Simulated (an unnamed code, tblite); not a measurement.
Cost and result up the ladder for [Ni(dmso-O)(H2O)5]2+ (C₂H₁₆NiO₆S²⁺) (26 atoms). The state is a triplet with charge 2. Geometry: PBE-D4/def2-SVP.

Cartesian coordinates in Å:
```
Ni -0.823 -0.629 0.686
O 0.032 0.813 -0.421
S 1.609 0.888 -0.618
C 1.916 2.656 -0.839
C 1.895 0.281 -2.300
H 2.985 2.787 -1.102
H 1.255 3.045 -1.637
H 1.709 3.148 0.130
H 1.266 0.850 -3.013
H 1.630 -0.792 -2.285
H 2.972 0.398 -2.536
O -1.970 -1.925 1.857
H -1.518 -2.308 2.637
H -2.638 -2.584 1.583
O 0.054 -2.116 -0.497
H -0.544 -2.287 -1.256
H 0.307 -3.001 -0.163
O -1.581 0.878 1.895
H -2.427 0.761 2.373
H -1.583 1.792 1.543
O -2.164 -0.528 -0.914
H -1.827 0.241 -1.426
H -3.139 -0.448 -0.902
O 0.565 -0.828 2.223
H 0.497 -0.089 2.863
H 1.522 -1.007 2.119
```

The unnamed code on 4 threads of Arm Neoverse V1 on a shared host; xTB runs through tblite. Times are rough, summed over both states, and most runs start from the orbitals of an earlier one. PBE0-D4/def2-TZVP serves as the yardstick here, not as an exact answer. The other state is a quartet, and no other spin of it was run.

The xTB rows come from tblite.

At PBE0-D4/def2-TZVP the highest occupied level of the triplet has α spin (-14.80 eV), and emptying it gives a doublet, which wasn't run; the ionisation energy to the quartet shown is then probably not the lowest one.

Raw xTB energies of ions are shifted by several eV, and xTB has no spin-polarisation term.

| level | functions | wall time | vertical IE (eV) | difference from PBE0-D4/def2-TZVP (eV) |
| --- | --- | --- | --- | --- |
| GFN2-xTB | 66 | – | 20.38 | 3.53 |
| GFN1-xTB | 82 | – | 22.25 | 5.40 |
| PBE-D4/def2-TZVP | 426 | 41 s | 16.20 | -0.65 |
| r2SCAN-D4/def2-TZVP (with forces) | 426 | 96 s | 16.49 | -0.37 |
| PBE0-D4/def2-TZVP | 426 | 7 min | 16.85 | 0.00 |
